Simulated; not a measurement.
Reactions of BH₅SSi (`BS[SiH3]`).

Program: an electronic-structure code. Geometries: PBE0-D4/def2-TZVP. ΔE: electronic, gas phase. CBS: MP2 limit from def2 TZ/QZ plus the TZ coupled-cluster correction, frozen cores. This one scheme is used for every species. Functionals use def2-TZVPP. def2 core potentials past Kr. For Br, Ga, In, Sn outer-core shells are correlated without core-valence functions, which leaves a few kJ/mol of doubt a bond. Scalar relativity is left out up to krypton. One conformer a species, not always the lowest. Close contacts that the SMILES don't draw, and that count in the energies: H···Al 1.99 Å in `B[NH][AlH][Cl]`.

```
                                                            reaction  CCSD/CBS(def2) (kcal/mol)  B2PLYP (kcal/mol)
                       `BS[SiH3]` + `NC(N)O` → `NC(O)N[SiH3]` + `BS`                        0.4               -0.1
             `BS[SiH3]` + `C[SiH](O)Br` → `BO[SiH](C)Br` + `[SiH3]S`                      -11.0              -11.0
        `BS[SiH3]` + `[NH2][AlH][Cl]` → `B[NH][AlH][Cl]` + `[SiH3]S`                       -6.6               -6.0
   `BS[SiH3]` + `C[SiH2][SnH2][F]` → `BS[SiH2][SiH2]C` + `[F][SnH3]`                        7.2                7.0
                   `BS[SiH3]` + `BS/C=C/BC` → `BS[SiH2]BC` + `BSC=C`                       11.3               12.6
       `BS[SiH3]` + `OB[SiH2][AlH2]` → `BOB[SiH2][AlH2]` + `[SiH3]S`                       -5.4               -6.1
      `BS[SiH3]` + `[SiH3][GaH][SH]` → `B[S][GaH][SiH3]` + `[SiH3]S`                        2.3                2.7
          `BS[SiH3]` + `[OH][InH][Br]` → `[SiH3][O][InH][Br]` + `BS`                      -15.0              -15.0
          `BS[SiH3]` + `[OH][AlH][OH]` → `B[O][AlH][OH]` + `[SiH3]S`                      -12.5              -13.0
`BS[SiH3]` + `C[CH2][In]([OH])[OH]` → `CCBS[SiH3]` + `[OH][InH][OH]`                       -5.4               -5.5
```

Q: Give the CCSD(T)/CBS values in the same order. (Estimate.)

A: Computed: 0.7, -10.2, -6.7, 6.8, 11.3, -4.6, 2.4, -14.3, -11.4, -5.0 kcal/mol.

Largest T1 diagnostic: 0.017, for `[OH][InH][OH]`.

Wall times of runs on species here (5 to 14 atoms): PBE0-D4/def2-TZVPP single point (26 runs), 0.45 to 6.5 s each on 2 to 4 threads; PBE0-D4/def2-TZVP vibrational analysis (21 runs), 8 s to 3.6 min each on 2 to 4 threads, plus one NVIDIA H100 GPU for one of the runs. They ran on various AMD EPYC, Arm Neoverse and Intel Xeon processors (where recorded). Some hosts and some GPUs were shared, so the times are rough. The program was a development build.
